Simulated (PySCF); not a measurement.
Cu(hfac)(C2H4): computed shieldings and shifts

Cu(hfac)(C2H4), C7H5CuF6O2, point group C1.

Cartesian coordinates in Å; atom numbers follow the order of the lines, from 1:
```xyz
21

Cu   -0.704   -1.363    0.207
O     1.141   -0.861   -0.200
C     1.502    0.329   -0.356
C     3.004    0.474   -0.645
F     3.371   -0.359   -1.612
F     3.699    0.169    0.451
F     3.342    1.709   -1.013
C     0.730    1.493   -0.268
C    -0.632    1.471    0.072
C    -1.316    2.844    0.222
F    -2.627    2.719    0.329
F    -1.050    3.626   -0.827
F    -0.862    3.463    1.314
O    -1.361    0.483    0.299
H     1.208    2.453   -0.449
C    -0.970   -3.357    0.296
C    -2.166   -2.711    0.535
H    -0.723   -3.744   -0.698
H    -0.343   -3.717    1.119
H    -2.524   -2.538    1.556
H    -2.903   -2.566   -0.261
```

GIAO calculations in PySCF 2.14.0 with density-fitted response routines on the PBE0-D3(BJ)/def2-SVP structure: isolated species, non-relativistic, equivalent atoms averaged; basis pcSseg-1 (pcSseg-2 on Cu).

(1) Give the isotropic shieldings (ppm) with B3LYP, PBE, PBE0.

(2) And the chemical shifts, against references computed in the same way?

(3) Which part of the shielding of Cu1 depends on the functional?

Results:

(1) 
| atoms | environment | B3LYP | PBE | PBE0 |
| --- | --- | --- | --- | --- |
| Cu1 | Cu bonded to 2 C, 2 O | 374 | 103 | 407 |
| F5/F6/F7/F11/F12/F13 | fluorine bonded to C | 263.3 | 250.3 | 267.2 |
| O2/O14 | oxygen bonded to C, Cu | -13.5 | -11.1 | -8.0 |
| C3/C9 | carbon bonded to 2 C, O | -6.3 | 1.2 | -0.4 |
| C4/C10 | carbon bonded to C, 3 F | 53.9 | 51.6 | 61.3 |
| C8 | carbon bonded to 2 C, H | 84.4 | 84.5 | 90.0 |
| C16/C17 | carbon bonded to C, Cu, 2 H | 90.3 | 96.2 | 95.3 |
| H15 | hydrogen on a carbon bonded to 2 C | 25.24 | 24.95 | 25.02 |
| H18/H19/H20/H21 | hydrogen on a carbon bonded to C, Cu | 26.81 | 26.70 | 26.62 |
| HOMO–LUMO gap (eV) | – | 4.80 | 3.04 | 5.21 |

(2) 
| atoms | nucleus, reference | B3LYP | PBE | PBE0 |
| --- | --- | --- | --- | --- |
| F5/F6/F7/F11/F12/F13 | 19F, CFCl3 | -91.4 | -105.6 | -89.9 |
| O2/O14 | 17O, H2O | 347.5 | 345.8 | 342.5 |
| C3/C9 | 13C, TMS | 185.5 | 178.9 | 184.8 |
| C4/C10 | 13C, TMS | 125.3 | 128.4 | 123.2 |
| C8 | 13C, TMS | 94.8 | 95.5 | 94.4 |
| C16/C17 | 13C, TMS | 89.0 | 83.8 | 89.1 |
| H15 | 1H, TMS | 6.15 | 6.25 | 6.25 |
| H18/H19/H20/H21 | 1H, TMS | 4.57 | 4.50 | 4.65 |

(3) Diamagnetic: B3LYP 2415, PBE 2414, PBE0 2415 ppm; paramagnetic: B3LYP -2041, PBE -2311, PBE0 -2008 ppm. The diamagnetic part, set mainly by inner electrons, hardly moves; the paramagnetic part goes with low-lying magnetically allowed excitations and carries the spread.

The averaged F atoms aren't alike in the static structure (σ from 252 to 275 ppm); the average presumes fast exchange among these sites. Unscaled 19F shifts against computed CFCl3 carry errors that often reach 10 to 50 ppm. Unscaled 17O shifts of doubly bonded oxygen tend to come out too high, by tens of ppm or more. Experimental scales use liquid or dissolved standards, which lie at an offset from isolated H2O (liquid H2O: subtract about 36 ppm).

Wall-clock times with 21 atoms in the input: B3LYP/pcSseg-1 Cu:pcSseg-2 NMR shielding, 74 s; PBE/pcSseg-1 Cu:pcSseg-2 NMR shielding, 96 s; PBE0/pcSseg-1 Cu:pcSseg-2 NMR shielding, 99 s. They ran on 2 threads of Intel Xeon 6975P-C. Each time covers all that its run computed. The hosts were shared with other jobs.
